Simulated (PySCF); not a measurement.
Nuclear quadrupole coupling in W(SbMe3)(CO)5

Species: W(SbMe3)(CO)5, C8H9O5SbW (singlet state).
Structure used (PBE0-D3(BJ)/def2-SVP), in Å, numbered top down from 1:
```
atom  x, y, z in Å
W1    -0.015   -0.015   -1.862
Sb2   -0.001    0.003    0.905
C3     1.755    0.731    1.893
C4    -1.496    1.169    1.903
C5    -0.252   -1.863    1.929
H6     1.637    0.670    2.983
H7     1.926    1.776    1.596
H8     2.619    0.129    1.577
H9    -1.393    2.220    1.599
H10   -2.490    0.810    1.600
H11   -1.386    1.084    2.993
H12   -1.219   -2.300    1.644
H13    0.550   -2.550    1.626
H14   -0.220   -1.711    3.017
C15   -0.027   -0.021   -3.873
O16   -0.033   -0.025   -5.022
C17    2.044    0.018   -1.844
O18    3.191    0.037   -1.820
C19   -2.073   -0.044   -1.818
O20   -3.219   -0.060   -1.781
C21   -0.046    2.043   -1.833
O22   -0.067    3.190   -1.805
C23    0.018   -2.073   -1.836
O24    0.041   -3.219   -1.810
```

Field gradients from the PBE0/pcSseg-1 (def2-TZVP on Sb, def2-TZVP on W) density (PySCF, non-relativistic but for the core potentials past Kr), principal values in atomic units, ordered |Vxx| ≤ |Vyy| ≤ |Vzz|:

```
atom     Vxx     Vyy      Vzz
 O16  0.0719  0.0727  -0.1446
 O18  0.0587  0.1568  -0.2155
 O20  0.0546  0.1591  -0.2137
 O22  0.0523  0.1610  -0.2133
 O24  0.0606  0.1567  -0.2172
```

Find the asymmetry η = (Vxx − Vyy)/Vzz and the couplings χ = eQV/h (234.96 MHz × Q in barn × V in au), with Q(17O) = −0.0256 b.

| atom | environment | nucleus | η | χzz (MHz) | χxx (MHz) | χyy (MHz) |
| --- | --- | --- | --- | --- | --- | --- |
| O16 | oxygen bonded to C | 17O | 0.01 | 0.870 | -0.432 | -0.437 |
| O18 | oxygen bonded to C | 17O | 0.46 | 1.296 | -0.353 | -0.943 |
| O20 | oxygen bonded to C | 17O | 0.49 | 1.286 | -0.329 | -0.957 |
| O22 | oxygen bonded to C | 17O | 0.51 | 1.283 | -0.314 | -0.969 |
| O24 | oxygen bonded to C | 17O | 0.44 | 1.307 | -0.364 | -0.942 |

The gradient is axial or nearly so (η below 0.05) at O16. The tensor is traceless: Vxx + Vyy + Vzz = 0.

What is Vzz at O18 in SI units (1 au = 9.71736 × 10²¹ V/m²)?

-0.2155 au = -2.094 × 10²¹ V/m².

And the gradient at the other heavy atoms, for which no coupling is worked out here?

```
atom                  environment  Vzz (au)     η
  C3  carbon bonded to Sb and 3 H     0.087  0.03
  C4  carbon bonded to Sb and 3 H     0.087  0.02
  C5  carbon bonded to Sb and 3 H     0.087  0.03
 C15     carbon bonded to O and W    -0.728  0.00
 C17     carbon bonded to O and W    -0.760  0.04
 C19     carbon bonded to O and W    -0.759  0.04
 C21     carbon bonded to O and W    -0.759  0.04
 C23     carbon bonded to O and W    -0.760  0.04
```

What couplings would deuterons (Q(2H) = 0.00286 b) have in place of the hydrogens, at this geometry?

| atom | bonded to | bond length (Å) | Vzz (au) | η | χzz (kHz) |
| --- | --- | --- | --- | --- | --- |
| H6 | C3 | 1.099 | 0.2988 | 0.02 | 201 |
| H7 | C3 | 1.099 | 0.2973 | 0.01 | 200 |
| H8 | C3 | 1.099 | 0.2966 | 0.01 | 199 |
| H9 | C4 | 1.099 | 0.2969 | 0.01 | 200 |
| H10 | C4 | 1.099 | 0.2964 | 0.01 | 199 |
| H11 | C4 | 1.099 | 0.2987 | 0.02 | 201 |
| H12 | C5 | 1.099 | 0.2970 | 0.01 | 200 |
| H13 | C5 | 1.099 | 0.2972 | 0.01 | 200 |
| H14 | C5 | 1.099 | 0.2987 | 0.02 | 201 |

Isolated species at its PBE0-D3(BJ)/def2-SVP geometry, gas phase. Atoms past krypton carry effective core potentials; spin–orbit coupling is left out. With a basis this small, the couplings can be 20 % off.

Cost: the PySCF run behind this (24 atoms in its input) took 1.7 min of wall time on 2 threads of Intel Xeon 6975P-C, with a peak memory of 2.8 GiB. The host was shared with other jobs.
